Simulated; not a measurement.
An input meant for ZrHCl3 (charge 0, singlet; atoms displaced at random, 0.03 Å in each coordinate).

```yaml
crystal:
  periodic: [false, false, false]
  atoms:
    - {symbol: Zr, position_ang: [-0.018374, 0.024011, 0.026771]}
    - {symbol: H, position_ang: [0.024696, -0.045270, 1.760200]}
    - {symbol: Cl, position_ang: [2.275120, 0.056183, -0.610186]}
    - {symbol: Cl, position_ang: [-1.111694, 1.970557, -0.589646]}
    - {symbol: Cl, position_ang: [-1.137799, -1.951751, -0.591906]}
basis:
  gaussian: {orbitals: def2-SVP}
hamiltonian: {xc: {name: HF}}
correlation: {method: mp2, frozen_orbitals: {Zr: 9}}
scf: {omitted_lower_state_checks: [starts]}
output: {forces: true}
```

```sh
$ dft run in.yaml --threads 4 --pin off --events-out ev --progress --plain --max-ram 3916MiB
```

Shortened log:

```
Functional definition: HF
Error: "frozen_orbitals" has no count for H
```

In this input frozen orbitals are typed for one element alone, and the program wants a count for each (the count typed has to fit that element's core, too). The input was rejected before any iteration.

Timing: the run behind this (5 atoms in its input) lasted 0.05 s of wall time on 4 threads of Arm Neoverse V2. The host was shared, so the time is rough. The program was a development build.
